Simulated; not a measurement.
Harmonic frequencies (cm⁻¹) at PBE0-D4/def2-TZVP from the program: 66, 92, 119, 202, 247, 261, 339, 475, 618, 628, 688, 708, 792, 810, 890, 1059, 1112, 1427, 2200, 3080, 3144.

Task: Which molecule is it?
A. `F[SiH]1C[S][Al]1[Cl]`
B. `NCO[SiH3]`
C. `CN=C(F)F`
D. `OBB[SiH3]`

Result: A.

Wall times of runs on species here: PBE0-D4/def2-TZVP vibrational analysis (4 runs), 2.1 to 2.6 min each. They ran on 2 to 4 threads of Arm Neoverse V1 or Arm Neoverse V2 (where recorded). Some shared hosts; development build.
